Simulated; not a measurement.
C3H9AlO3, SMILES `C[O][Al]([O]C)[O]C`. The species carries charge 0 and has multiplicity 1.

```xyz
16

C     2.5833   -1.1081    0.3799
O     1.3791   -0.9068   -0.3020
Al    0.0000    0.0000   -0.0001
O    -1.2730   -0.0199   -1.0929
C    -1.5018   -0.6632   -2.3133
O    -0.1061    0.9265    1.3947
C    -1.0815    1.7713    1.9334
H     3.4260   -0.7942   -0.2453
H     2.6311   -0.5494    1.3218
H     2.7124   -2.1715    0.6079
H    -0.6598   -1.2948   -2.6194
H    -2.3936   -1.2950   -2.2432
H    -1.6761    0.0773   -3.1012
H    -1.9744    1.8386    1.3012
H    -0.6762    2.7810    2.0588
H    -1.3893    1.4083    2.9198
```

Task: List the harmonic frequencies (cm⁻¹, unscaled) at PBE0-D4/def2-TZVP. (Estimate.)

Result: the program gave: 69, 70, 70, 76, 77, 78, 116, 117, 147, 291, 291, 292, 560, 809, 809, 1181, 1181, 1183, 1191, 1191, 1192, 1231, 1234, 1234, 1486, 1487, 1487, 1496, 1497, 1497, 1501, 1501, 1502, 3008, 3008, 3011, 3074, 3075, 3075, 3078, 3078, 3078.

Task: Is this a minimum?

Result: Yes, all 42 modes are real.

Task: Give the ideal-gas thermochemistry at 298.15 K and 1 bar (rigid rotor, harmonic oscillator; point group C3h, symmetry number 3).

Result: Zero-point energy 332.8 kJ/mol; H(298) − E = 365.2 kJ/mol; entropy 444.3 J/(mol·K), of which translation 168.6, rotation 111.8, vibration 163.9; G(298) − E = 232.8 kJ/mol. Modes under 100 cm⁻¹ are hindered rotations or soft bends, so the harmonic entropy is rough.

Task: And at 400, 500, 600, 800 and 1000 K?

Result: 
```tsv
T (K)	H − E (kJ/mol)	S (J/mol/K)	G − E (kJ/mol)
400	381.7	491.5	185.1
500	400.3	533.0	133.8
600	421.3	571.3	78.6
800	469.3	640.0	-42.7
1000	523.5	700.4	-176.9
```

Wall-clock times of runs on this molecule (16 atoms): PBE0-D4/def2-TZVP relaxation, 50 s; PBE0-D4/def2-TZVP vibrational analysis, 3.6 min. They ran on one NVIDIA H100 GPU, with 2 threads of AMD EPYC 7R13. The hosts and some GPUs were shared with other jobs. The program was a development build.
